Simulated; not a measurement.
Species: Lv. Configuration: [Rn] 5f14 6d10 7s1.5 7p4.5 (fractional occupations, a model configuration).

All-electron calculation, scalar-relativistic Kohn-Sham, OLYP, spin-polarised, spherical densities, finite nucleus; open shells are filled with parallel spins first (spin-orbit coupling, left out, can overturn this in heavy ions); Fermi nuclear charge, rms radius 6.12 fm (estimated from 0.836 A^(1/3) + 0.57 fm). Program: a radial shooting solver on a logarithmic mesh with Libxc functionals.

Energy parts (hartree):
part                        energy
total                  -51659.2607
kinetic                 70726.1090
electron-nucleus      -139756.9104
Hartree                 18117.3990
exchange-correlation     -745.8584

Orbitals (lengths in bohr, moments of r in powers of bohr; r(max) is where P^2 peaks):
| orbital | occ. | eigenvalue (hartree) | <r^2> | <1/r> | r(max) | <r> |
|---|---|---|---|---|---|---|
| 1s up | 1 | -7789.654 | 0.0001234 | 206.3 | 0.004748 | 0.009134 |
| 1s down | 1 | -7789.652 | 0.0001234 | 206.3 | 0.004748 | 0.009134 |
| 2s up | 1 | -1616.034 | 0.001784 | 48.66 | 0.03187 | 0.03842 |
| 2s down | 1 | -1616.033 | 0.001784 | 48.66 | 0.03187 | 0.03842 |
| 2p up | 3 | -1180.755 | 0.001944 | 32.97 | 0.03033 | 0.03966 |
| 2p down | 3 | -1180.755 | 0.001944 | 32.97 | 0.03033 | 0.03966 |
| 3s up | 1 | -437.4067 | 0.01171 | 17.13 | 0.09304 | 0.1009 |
| 3s down | 1 | -437.4060 | 0.01171 | 17.13 | 0.09304 | 0.1009 |
| 3p up | 3 | -321.8841 | 0.01456 | 12.93 | 0.1030 | 0.1118 |
| 3p down | 3 | -321.8835 | 0.01456 | 12.93 | 0.1030 | 0.1118 |
| 3d up | 5 | -257.0607 | 0.01254 | 11.54 | 0.08570 | 0.1036 |
| 3d down | 5 | -257.0601 | 0.01254 | 11.54 | 0.08570 | 0.1036 |
| 4s up | 1 | -127.5928 | 0.05223 | 7.458 | 0.2066 | 0.2150 |
| 4s down | 1 | -127.5920 | 0.05223 | 7.458 | 0.2066 | 0.2150 |
| 4p up | 3 | -90.26848 | 0.06796 | 5.905 | 0.2347 | 0.2446 |
| 4p down | 3 | -90.26754 | 0.06796 | 5.905 | 0.2347 | 0.2446 |
| 4d up | 5 | -65.64944 | 0.07345 | 5.258 | 0.2378 | 0.2529 |
| 4d down | 5 | -65.64845 | 0.07345 | 5.258 | 0.2378 | 0.2529 |
| 4f up | 7 | -43.48869 | 0.06572 | 4.885 | 0.1996 | 0.2391 |
| 4f down | 7 | -43.48775 | 0.06572 | 4.885 | 0.1996 | 0.2391 |
| 5s up | 1 | -34.60106 | 0.1985 | 3.549 | 0.4097 | 0.4213 |
| 5s down | 1 | -34.59955 | 0.1985 | 3.549 | 0.4097 | 0.4213 |
| 5p up | 3 | -22.04314 | 0.2720 | 2.846 | 0.4748 | 0.4925 |
| 5p down | 3 | -22.04156 | 0.2720 | 2.846 | 0.4748 | 0.4925 |
| 5d up | 5 | -12.93815 | 0.3453 | 2.438 | 0.5209 | 0.5525 |
| 5d down | 5 | -12.93612 | 0.3453 | 2.438 | 0.5208 | 0.5525 |
| 5f up | 7 | -4.69682 | 0.4714 | 2.023 | 0.5653 | 0.6390 |
| 5f down | 7 | -4.69439 | 0.4714 | 2.023 | 0.5653 | 0.6389 |
| 6s up | 1 | -7.08435 | 0.7853 | 1.652 | 0.7990 | 0.8402 |
| 6s down | 1 | -7.08132 | 0.7854 | 1.652 | 0.7990 | 0.8403 |
| 6p up | 3 | -3.52277 | 1.227 | 1.266 | 0.9725 | 1.048 |
| 6p down | 3 | -3.51993 | 1.224 | 1.267 | 0.9726 | 1.047 |
| 6d up | 5 | -1.01634 | 2.232 | 0.9254 | 1.212 | 1.401 |
| 6d down | 5 | -1.00300 | 2.192 | 0.9325 | 1.209 | 1.389 |
| 7s up | 1 | -0.82992 | 4.233 | 0.6636 | 1.733 | 1.945 |
| 7s down | 0.5 | -0.79146 | 4.172 | 0.6713 | 1.719 | 1.929 |
| 7p up | 3 | -0.21485 | 9.849 | 0.4289 | 2.456 | 2.934 |
| 7p down | 1.5 | -0.17054 | 10.89 | 0.4152 | 2.468 | 3.062 |

The highest occupied level is 7p down at -4.641 eV. Spin moment in Bohr magnetons: 2.

Cost: the run behind this took 0.44 s on one thread (processor not recorded).
